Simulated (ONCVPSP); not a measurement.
Pseudopotential generation for Pd (Z = 46): ONCV, LDA (Perdew-Wang 92), scalar-relativistic.

palladium (Pd), optimised norm-conserving Vanderbilt (ONCV), made with ONCVPSP 4.0.1 (LDA (Perdew-Wang 92), scalar-relativistic). Core [Kr], reference 4d10. Waves: s scattering state at 0.16 Ha: rc 1.55 bohr, ncon 4, nbas 9, qcut 4.8 1/bohr, 2 projectors, debl 3.9 Ha; p scattering state at 0.09 Ha: rc 2.10 bohr, ncon 3, nbas 7, qcut 3.7 1/bohr, 1 projector; 4d: rc 2.00 bohr, ncon 3, nbas 8, qcut 6.6 1/bohr, 2 projectors, debl 0.6 Ha. Local part: polynomial inside 1.30 bohr (lpopt 5, dvloc0 6 Ha). Core correction: none.

All-electron outer shells of the reference configuration (LDA (PZ), scalar-relativistic, ld1.x):

```csv
shell,level (eV),outermost node (bohr),outermost maximum (bohr)
4d,-4.31,0.45,1.10
```

**Question.** Does the generator finish with these settings?

**Answer.** No. ONCVPSP 4.0.1 stopped with "optimize: ERROR ps0norm > uunorm, code will stop": the continuity conditions at rc already need more norm inside rc than the all-electron wave has, so norm conservation cannot be met. It happened in the s channel.

Cost: the ONCVPSP run behind this lasted 0.3 s of wall time on one thread (processor not recorded).
